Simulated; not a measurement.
Nudged elastic band run: CH4O2SSi

Input:

```yaml
crystal:
  periodic: [false, false, false]
  atoms:
    - { symbol: O, position_ang: [-1.957183, 1.331345, 0.309143] }
    - { symbol: C, position_ang: [-0.755333, 0.702636, 0.462955] }
    - { symbol: S, position_ang: [0.244161, 0.864545, 1.84535] }
    - { symbol: O, position_ang: [-0.489127, -0.044983, -0.617479] }
    - { symbol: Si, position_ang: [1.040557, -1.012529, -0.727146] }
    - { symbol: H, position_ang: [-2.133927, 1.877149, 1.116757] }
    - { symbol: H, position_ang: [2.227142, -0.086139, -0.696706] }
    - { symbol: H, position_ang: [0.845128, -1.637037, -2.081935] }
    - { symbol: H, position_ang: [1.067083, -2.041288, 0.371961] }
basis:
  gaussian: { orbitals: "6-31G" }
hamiltonian:
  xc: pbe
  dispersion: d4
neb:
  order_check: false
  images: 7
  f_tol: 0.05
  max_iterations: 60
  initial_path: idpp
  final_atoms:
    - { symbol: O, position_ang: [-0.1802017, 0.80234374, 1.23815658] }
    - { symbol: C, position_ang: [-1.07853638, 0.72923307, 0.18047443] }
    - { symbol: S, position_ang: [-2.55517897, 1.5533474, 0.13381412] }
    - { symbol: O, position_ang: [-0.6090295, -0.07835275, -0.78256327] }
    - { symbol: Si, position_ang: [0.98386117, -0.94490783, -0.67135143] }
    - { symbol: H, position_ang: [-0.54079942, 1.40184784, 1.9392572] }
    - { symbol: H, position_ang: [2.10286027, 0.06103665, -0.57792081] }
    - { symbol: H, position_ang: [1.0012373, -1.68206336, -1.98113777] }
    - { symbol: H, position_ang: [0.96428822, -1.88878576, 0.50417094] }
```

Run as:

```bash
$ dft run input.yaml --threads 1 --pin off --max-ram 2048MiB --backend cpu --events-out ev --progress --plain --runs-dir out
```

Output, in part (warnings, iteration lines, the closing report on the highest movable image, with atoms numbered from 0):

```
NEB end point (image 0): max|allowed force component| = 1.531e-3 eV/Å (the criterion of neb.relax_end_points is 1.000e-2)
NEB end point (image 8): max|allowed force component| = 1.061e-2 eV/Å (the criterion of neb.relax_end_points is 1.000e-2)
NEB iter   1: max|band force component| = 9.316e-1 eV/Å  barrier→ = 0.4094 eV  barrier← = 0.3091 eV  Δτ_max = 0.1210 Å  (230 SCF iters)
NEB iter   2: max|band force component| = 1.206e0 eV/Å  barrier→ = 0.3973 eV  barrier← = 0.2970 eV  Δτ_max = 0.0612 Å  (198 SCF iters)
NEB iter   3: max|band force component| = 4.538e-1 eV/Å  barrier→ = 0.3592 eV  barrier← = 0.2590 eV  CI = image 4  Δτ_max = 0.1028 Å  (195 SCF iters)
NEB iter   4: max|band force component| = 2.367e-1 eV/Å  barrier→ = 0.3556 eV  barrier← = 0.2553 eV  CI = image 4  Δτ_max = 0.1120 Å  (197 SCF iters)
NEB iter   5: max|band force component| = 1.691e-1 eV/Å  barrier→ = 0.3526 eV  barrier← = 0.2523 eV  CI = image 4  Δτ_max = 0.1203 Å  (197 SCF iters)
NEB iter   6: max|band force component| = 2.443e-1 eV/Å  barrier→ = 0.3505 eV  barrier← = 0.2502 eV  CI = image 4  Δτ_max = 0.0608 Å  (197 SCF iters)
NEB iter   7: max|band force component| = 1.833e-1 eV/Å  barrier→ = 0.3498 eV  barrier← = 0.2495 eV  CI = image 4  Δτ_max = 0.0606 Å  (194 SCF iters)
NEB iter   8: max|band force component| = 1.123e-1 eV/Å  barrier→ = 0.3493 eV  barrier← = 0.2490 eV  CI = image 4  Δτ_max = 0.1211 Å  (197 SCF iters)
NEB iter   9: max|band force component| = 1.640e-1 eV/Å  barrier→ = 0.3491 eV  barrier← = 0.2489 eV  CI = image 4  Δτ_max = 0.0605 Å  (190 SCF iters)
NEB iter  10: max|band force component| = 2.710e-1 eV/Å  barrier→ = 0.3492 eV  barrier← = 0.2489 eV  CI = image 4  Δτ_max = 0.0304 Å  (176 SCF iters)
NEB iter  11: max|band force component| = 2.301e-1 eV/Å  barrier→ = 0.3493 eV  barrier← = 0.2491 eV  CI = image 4  Δτ_max = 0.0304 Å  (188 SCF iters)
NEB iter  12: max|band force component| = 1.480e-1 eV/Å  barrier→ = 0.3491 eV  barrier← = 0.2488 eV  CI = image 4  Δτ_max = 0.0303 Å  (183 SCF iters)
NEB iter  13: max|band force component| = 3.295e-2 eV/Å  barrier→ = 0.3491 eV  barrier← = 0.2488 eV  CI = image 4  Δτ_max = 0.0000 Å  (345 SCF iters)
Total energy: -23891.00697570 eV, -877.9783124508 hartree
Atom 0 at    -0.643878     1.865915     0.433321 Å, force    -0.000039    -0.000466    -0.001384 eV/Å
Atom 1 at    -0.933900     0.533920     0.638022 Å, force     0.000696    -0.000649     0.002973 eV/Å
Atom 2 at    -1.689378    -0.058166     2.041846 Å, force     0.000943     0.000045    -0.000184 eV/Å
Atom 3 at    -0.573880    -0.198062    -0.424652 Å, force    -0.002804     0.001516    -0.002500 eV/Å
Atom 4 at     0.949711    -0.986613    -0.885648 Å, force    -0.001471    -0.002715     0.002673 eV/Å
Atom 5 at    -0.973627     2.382434     1.213755 Å, force    -0.000287     0.000849    -0.000029 eV/Å
Atom 6 at     1.966462     0.057934    -1.284855 Å, force     0.000172    -0.000910     0.000060 eV/Å
Atom 7 at     0.554096    -1.852439    -2.047008 Å, force     0.001409     0.001840    -0.001811 eV/Å
Atom 8 at     1.432895    -1.791223     0.298121 Å, force     0.001381     0.000490     0.000202 eV/Å
Dipole moment:     0.612773     0.095106    -0.299344 e Å
```

It converged. A vibrational analysis at the climbing image gives one clearly imaginary mode, 92i cm⁻¹: a first-order saddle point. Limits of this set-up: no polarisation functions.

Final band (atoms are numbered from 1 in the order of the input):

```
image  path coordinate (Å)  energy (eV)  dihedral S3–C2–O4–Si5 (°)
    0                 0.00         0.00                          0
    1                 0.96         0.07                         -4
    2                 1.92         0.11                         -1
    3                 2.88         0.22                        -44
    4                 3.83         0.35                        -94
    5                 4.51         0.29                       -129
    6                 5.19         0.19                       -158
    7                 5.87         0.13                       -172
    8                 6.54         0.10                       -180
```

The run took 4.5 min on 1 thread of Arm Neoverse V1, with other jobs on the host, peak memory 0.11 GiB.
